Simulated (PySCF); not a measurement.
Isomers of CH8Si3. Gas-phase values, no solvent. One relaxed conformer stands for each flexible species; it need not be the lowest. Strings in code marks are SMILES.

Calculation: PBE0-D3(BJ)/def2-TZVP (PySCF). All candidates: neutral, multiplicity 1. 

The HOMO is -7.16 eV and the HOMO–LUMO gap is 6.32 eV. The LUMO comes out as -0.84 eV.

Task: Which member has these values?
A) `C/[SiH]=[SiH]\[SiH3]`
B) `[SiH3][Si@@H]1C[SiH2]1`
C) `C/[SiH]=[SiH]/[SiH3]`
D) `C1[SiH2][SiH2][SiH2]1`

Result: D, `C1[SiH2][SiH2][SiH2]1`. The others give `[SiH3][Si@@H]1C[SiH2]1`: -6.67 eV, 6.18 eV, -0.49 eV; `C/[SiH]=[SiH]/[SiH3]`: -5.75 eV, 4.10 eV, -1.65 eV; `C/[SiH]=[SiH]\[SiH3]`: -5.75 eV, 4.08 eV, -1.67 eV
